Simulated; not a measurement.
A series at Ga: from `C[CH](C)[Ga]([CH](C)C)[CH](C)C`, ligands are replaced one by one, each step taking up H₂ and setting free `CCC`; n counts the steps. PBE0-D4/def2-TZVP geometries. Each molecule was computed in one conformer, which needn't be the lowest.

CBS adds triple-zeta CCSD(T) − MP2 to the MP2 limit, frozen cores; atoms without spin–orbit coupling. Outer-core shells of Ga are correlated without core-valence functions. Scalar relativity is left out up to krypton. Spin–orbit coupling is left out.

```json
{"n": "0", "molecule": "`C[CH](C)[Ga]([CH](C)C)[CH](C)C`", "atomization energy, CCSD(T)/CBS (kJ/mol)": "?"}
{"n": "1", "molecule": "`C[CH](C)[GaH][CH](C)C`", "atomization energy, CCSD(T)/CBS (kJ/mol)": "8261.4"}
{"n": "2", "molecule": "`C[CH](C)[GaH2]`", "atomization energy, CCSD(T)/CBS (kJ/mol)": "4548.4"}
{"n": "3", "molecule": "`[GaH3]`", "atomization energy, CCSD(T)/CBS (kJ/mol)": "835.8"}
```

By hand: fit a straight line y = ȳ + b (n − n̄) to the 3 given rows and predict n = 0.

n̄ = 2.000, ȳ = 4548.53; Σ(n − n̄)(y − ȳ) = -7425.60, Σ(n − n̄)² = 2.000, so b = -3712.80 kJ/mol a step. Prediction: 4548.53 + (-3712.80) × (-2.000) = 11974.1 kJ/mol.

By hand: compare with the computed value, 11970.7 kJ/mol, and give the steps along the whole series.

The line misses by -3.4 kJ/mol (computed minus predicted). Steps: -3709.3, -3713.0, -3712.6 kJ/mol.

The steps differ by at most 3.7 kJ/mol, 0.1 % of a mean step, so the ligands' effects nearly add and a line is close. The miss is 0.0 % of the series' range. The energies themselves are unsure by some kJ/mol a bond, though much of that is common to the series.

Wall times of runs on species here (4 to 31 atoms): PBE0-D4/def2-TZVP relaxation (4 runs), 2.3 s to 1.8 min each on 2 to 11 threads, plus one NVIDIA H100 GPU for 2 of the runs; PBE0-D4/def2-TZVP vibrational analysis (2 runs), 14 s to 2.5 min each on 2 to 4 threads. They ran on AMD EPYC 7R13 or Arm Neoverse V2 (where recorded). Some hosts and some GPUs were shared with other jobs. The program was a development build.
